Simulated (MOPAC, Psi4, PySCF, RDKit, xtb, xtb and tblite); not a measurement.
Two geometries of C₅H₈S, SMILES C#CCCSC, relaxed at GFN2-xTB with one dihedral held; other torsions can differ between them too.

Structure A

```
14

C     -3.2991    -0.0347    -0.4027
C     -2.1861     0.2078    -0.0360
C     -0.8252     0.4521     0.3950
C      0.0074    -0.8367     0.4143
S      1.0737    -1.0165    -1.0532
C     -0.1887    -1.4048    -2.2976
H     -4.2817    -0.2277    -0.7144
H     -0.3553     1.1870    -0.2643
H     -0.8579     0.8790     1.4021
H      0.7049    -0.8297     1.2512
H     -0.6246    -1.7219     0.4850
H      0.3265    -1.5040    -3.2471
H     -0.9157    -0.5996    -2.3454
H     -0.6749    -2.3408    -2.0361
```

Structure B

```
14

C     -3.2720    -0.0539    -0.4386
C     -2.1806     0.1960    -0.0166
C     -0.8392     0.4575     0.4624
C      0.0207    -0.8128     0.4155
S      1.7276    -0.4899    -0.1396
C      1.4360    -0.3802    -1.9275
H     -4.2368    -0.2542    -0.7978
H     -0.3932     1.2312    -0.1706
H     -0.8817     0.8511     1.4803
H      0.1104    -1.2680     1.4001
H     -0.4018    -1.5462    -0.2724
H      2.3873    -0.1306    -2.3851
H      0.7075     0.3976    -2.1392
H      1.0854    -1.3406    -2.2960
```

**Question.** Which is lower in energy at the level B3LYP-D3(BJ)/def2-TZVP // GFN2-xTB (Psi4), and by how much?

**Answer.** A is lower, by 0.45 kcal/mol (dihedral C2–C3–C4–S5: 100° in A, 140° in B).

E(B) − E(A) in kcal/mol at the other levels, on the same two geometries: GFN2-xTB (xtb and tblite) 0.72; MMFF94 // GFN2-xTB (RDKit) 0.81; B3LYP/def2-TZVP // GFN2-xTB (Psi4) -0.18; PBE/def2-TZVP // GFN2-xTB (Psi4) 0.02; PBE-D3(BJ)/def2-TZVP // GFN2-xTB (Psi4) 0.38; UFF // GFN2-xTB (RDKit) 0.22; PM3, restricted, heats of formation // GFN2-xTB (MOPAC) -0.02; PM7, restricted, heats of formation // GFN2-xTB (MOPAC) 0.68; GFN1-xTB // GFN2-xTB (xtb) 0.68; restricted B3LYP/6-31G*, spherical d, density fitting // GFN2-xTB (PySCF) 0.23; restricted LDA (SVWN5)/6-31G*, spherical d, density fitting // GFN2-xTB (PySCF) 0.95; restricted Hartree-Fock/LANL2DZ, with its core potentials past Ne // GFN2-xTB (PySCF) -0.45; restricted Hartree-Fock/STO-3G // GFN2-xTB (PySCF) 0.11.
